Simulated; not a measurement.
`C[Si](O)([AlH2])S` + `BF` → `C[Si](O)(S)BF` + `[AlH3]`  (formal exchange of groups at the Si–Al bond)

Program: an electronic-structure code. Geometries: PBE0-D4/def2-TZVP. ΔE: electronic, gas phase. CCSD(T)/CBS adds triple-zeta CCSD(T) − MP2 to the extrapolated MP2 energy (def2 sets, frozen cores). This one scheme is used for every species. Functionals use def2-TZVPP. B3LYP here is the variant with VWN-RPA as its local correlation; programs differ in this. Each species was taken in one conformer, which may not be the lowest. Close contacts that the SMILES don't draw, and that count in the energies: S···Al 2.50 Å in `C[Si](O)([AlH2])S`.

Task: Is it downhill or uphill in electronic energy at CCSD(T)/CBS, and by how much? (Best estimate.)

Result: the program gave: Uphill: ΔE = +37.1 kJ/mol.

Task: What do these levels give: PBE-D4, B3LYP-D4, ωB97X-V, B2PLYP, PBE, r2SCAN, PBE0, HF/def2-TZVPP, SCS-MP2/def2-TZVPP, CCSD(T)/def2-TZVPP, MP2/def2-QZVPP, MP2/CBS(def2)? (An estimate is asked.)

Result: Computed: PBE-D4 49.1, B3LYP-D4 34.4, ωB97X-V 32.7, B2PLYP 34.0, PBE 47.7, r2SCAN 44.9, PBE0 43.9, HF/def2-TZVPP 12.4, SCS-MP2/def2-TZVPP 33.9, CCSD(T)/def2-TZVPP 36.9, MP2/def2-QZVPP 39.3, MP2/CBS(def2) 39.5 kJ/mol.

Largest T1 diagnostic among the species: 0.013.

From PBE to PBE0 (25 % exact exchange), in def2-TZVPP and without D4, ΔE moves by −3.8 kJ/mol. In def2-TZVPP, CCSD(T) changes the Hartree–Fock value by +24.5 kJ/mol (the triples alone add +5.0 kJ/mol) and MP2 changes it by +26.9 kJ/mol.

Wall-clock times of runs on species here (4 to 12 atoms): PBE0-D4/def2-TZVPP single point (4 runs), 0.3 to 4.8 s each on 2 to 4 threads, plus one NVIDIA H100 GPU for one of the runs; MP2/def2-QZVPP single point (2 runs), 3.4 to 49 s each on 2 to 4 threads, plus one NVIDIA H100 GPU for one of the runs. The processor was AMD EPYC 7R13 (where recorded). Some hosts and some GPUs were shared, so the times are rough. The program was a development build.
